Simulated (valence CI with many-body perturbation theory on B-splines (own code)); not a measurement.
## Ts LXXVII: one-electron terms

Calculated by relativistic CI+MBPT: five valence electrons over a frozen Dirac-Fock core [Kr], radial functions for each j: 7 s, 7 p, 8 d, 6 f, 4 g, 1 h, with the one-electron correlation potential Σ1, the two-electron term Σ2, the three-electron term Σ3, Breit, model QED; selected CI, second order for the rest (own B-spline code, finite nucleus).

The last digits are not significant, and no measured levels were compared; by estimate large intervals hold to a few tenths of a per cent, small ones and those within an open d or f shell to about a per cent. The list stops below the first excitations out of the core. Only levels of the ground parity were solved; by the run's estimate the other parity begins above the list, which can be wrong where configurations are misplaced. The start configuration was taken from a lighter ion of the sequence.

These are the spectroscopic orbitals of the CI (the correlating ones are not listed), shaped by the core and the other valence electrons. h is the expectation value of the core's Dirac-Fock operator, without the valence repulsion; Σ1 is computed up to l = 3 at one energy for each symmetry, that of its lowest orbital but kept below the first core excitation, so for empty shells it is not the orbital's own correlation shift; Breit and QED include the response of the core.

```csv
Orbital,h (hartree),Σ1 (cm⁻¹),Breit (cm⁻¹),QED (cm⁻¹),⟨r⟩ (bohr)
5s1/2,-180.86,-14779,46160,29522,0.3447
6s1/2,-118.49,-5924,23973,15853,0.5265
7s1/2,-83.654,-3114,13810,9412,0.7479
5p1/2,-176.59,-16495,69819,7701,0.3416
6p1/2,-116.16,-6803,37212,4189,0.5257
7p1/2,-82.248,-3610,21178,2504,0.7494
5p3/2,-156.18,-10484,26820,7756,0.3897
6p3/2,-105.12,-4761,15036,4409,0.5831
7p3/2,-75.595,-2649,11039,2705,0.8171
4d3/2,-245.05,-27674,60808,-2429,0.2169
5d3/2,-149.88,-13572,27463,-697,0.3790
6d3/2,-101.63,-6424,15146,-325,0.5791
4d5/2,-237.48,-24417,38797,523,0.2256
5d5/2,-146.3,-13044,18106,587,0.3895
6d5/2,-99.63,-6091,10187,373,0.5917
4f5/2,-223.39,-51002,26372,-4089,0.1998
5f5/2,-140.01,-13429,11626,-1619,0.3697
4f7/2,-220.91,-39510,12254,-2381,0.2037
5f7/2,-138.79,-12131,5484,-841,0.3739
5g7/2,-134.05,,1238,-843,0.3382
5g9/2,-133.53,,-616,-472,0.3405
```

Among the shells of the start configuration 4d5, Σ1 is largest in size for 4d3/2, where it is 0.051 % of h.

Lowest root of each symmetry, sizes in configuration state functions:

```csv
J,Parity,Roots,Reference,Variational,Second order,Change by selected CI (cm⁻¹),Change by second order (cm⁻¹)
1/2,even,2,77,17298,159526,-13577,-21
3/2,even,3,141,25403,302170,-11857,-29
5/2,even,4,183,25136,407133,-12180,-38
7/2,even,3,192,23878,457027,-11612,-80
9/2,even,2,181,23809,451544,-12306,-80
11/2,even,2,150,24160,402262,-11648,-38
```

The calculation behind this needed 2.5 min (wall time) on one thread of Intel Xeon Platinum 8375C (Ice Lake). The host was shared with other jobs.
